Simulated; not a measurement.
Ionisation ladder of mercury, from Hg to Hg21+. Each ion is in the ground configuration listed by NIST, and IE = E(next ion) - E(this ion). Calculated with a radial shooting solver on a logarithmic mesh with Libxc functionals: scalar-relativistic Kohn-Sham, LDA (Slater exchange, VWN5 correlation), spin-polarised, spherical densities, finite nucleus; open shells are filled with parallel spins first (spin-orbit coupling, left out, can overturn this in heavy ions); Fermi nuclear charge, rms radius 5.4648 fm.

species           configuration  E (hartree)  IE, Delta-SCF (eV)  -e(HOMO) (eV)     HOMO  <r> HOMO (bohr)  IE, NIST (eV)       kind  error (eV)
Hg                         [Hg]  -19607.2909              10.858          7.123       6s             2.68         10.438       exp.      +0.421
Hg+          [Xe] 4f14 5d10 6s1  -19606.8918              19.559         15.415    6s up             2.49         18.757       exp.      +0.802
Hg2+             [Xe] 4f14 5d10  -19606.1731              35.665         29.081       5d             1.44          34.49       exp.      +1.175
Hg3+              [Xe] 4f14 5d9  -19604.8624              49.525         42.444  5d down             1.39           48.6       exp.      +0.975
Hg4+              [Xe] 4f14 5d8  -19603.0424              64.280         56.784  5d down             1.34           61.2       exp.      +3.080
Hg5+              [Xe] 4f14 5d7  -19600.6802              79.793         71.945  5d down             1.30           76.6       exp.      +3.193
Hg6+              [Xe] 4f14 5d6  -19597.7479              95.943         87.803  5d down             1.26             93       exp.      +2.943
Hg7+              [Xe] 4f14 5d5  -19594.2220              117.33         108.60    5d up             1.23            114     theory        +3.4
Hg8+              [Xe] 4f14 5d4  -19589.9101              135.26         126.25    5d up             1.20            134     theory        +1.3
Hg9+              [Xe] 4f14 5d3  -19584.9395              153.71         144.46    5d up             1.17            153     theory        +0.7
Hg10+             [Xe] 4f14 5d2  -19579.2907              172.63         163.16    5d up             1.15            173     theory        -0.4
Hg11+             [Xe] 4f14 5d1  -19572.9468              191.95         182.31    5d up             1.13            193  semi-emp.        -0.8
Hg12+                 [Xe] 4f14  -19565.8928              282.75         271.53       5p            0.953            277  semi-emp.        +5.8
Hg13+    [Kr] 4d10 4f14 5s2 5p5  -19555.5021              305.68         294.38  5p down            0.941            307     theory        -1.3
Hg14+    [Kr] 4d10 4f14 5s2 5p4  -19544.2684              328.73         317.41  5p down            0.930            332     theory        -3.3
Hg15+    [Kr] 4d10 4f14 5s2 5p3  -19532.1878              357.03         345.23    5p up            0.919            357     theory        0.0
Hg16+    [Kr] 4d10 4f14 5s2 5p2  -19519.0672              381.16         369.31    5p up            0.909            402     theory       -20.8
Hg17+    [Kr] 4d10 4f14 5s2 5p1  -19505.0598              405.33         393.50    5p up            0.899            429     theory       -23.7
Hg18+        [Kr] 4d10 4f14 5s2  -19490.1641              509.13         480.73       5s            0.819            477     theory       +32.1
Hg19+        [Kr] 4d10 4f13 5s2  -19471.4538              525.70         512.68  5s down            0.807            530     theory        -4.3
Hg20+        [Kr] 4d10 4f13 5s1  -19452.1349              555.47         542.29    5s up            0.799            560     theory        -4.5
Hg21+            [Kr] 4d10 4f13  -19431.7216              619.47         596.84  4f down            0.447            590     theory       +29.5

Reference values: NIST Atomic Spectra Database (exp. = measured, semi-emp. = semi-empirical, theory = theoretical value adopted there). Errors are taken from the NIST values before rounding. The ionisation energy per charge of the ion left behind rises most, in proportion, at Hg12+ ([Xe] 4f14), from 15.996 to 21.750 eV. Against the entries that are not theoretical the mean signed error is +3.1 % and the largest +5.0 %. Open shells are spherical and high-spin; term and fine-structure splittings are not resolved. Spin-orbit splitting is averaged out at the scalar-relativistic level.

Cost: 23 timed runs behind this took 0.22 to 0.31 s of wall time each (median 0.28 s), on one thread (processor not recorded).
